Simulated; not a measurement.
Task: Neutral hassium: order these configurations by energy. All-electron calculation, non-relativistic Kohn-Sham, PBE, spin-polarised, spherical densities, point nucleus. Program: a radial shooting solver on a logarithmic mesh with Libxc functionals. Open shells are filled with parallel spins first. [Rn] 5f14 6d5 7s2 7p1; [Rn] 5f14 6d6 7s1 7p1; [Rn] 5f14 6d6 7s2; [Rn] 5f14 6d7 7p1; [Rn] 5f14 6d7 7s1; [Rn] 5f14 6d8.

Result: From the lowest, in eV above it: [Rn] 5f14 6d8 0.000; [Rn] 5f14 6d7 7s1 0.740; [Rn] 5f14 6d6 7s2 3.301; [Rn] 5f14 6d7 7p1 3.674; [Rn] 5f14 6d6 7s1 7p1 5.263; [Rn] 5f14 6d5 7s2 7p1 9.417.

Run times: 6 timed runs behind this needed 0.21 to 2.5 s of wall time each (median 0.22 s), on one thread (processor not recorded).
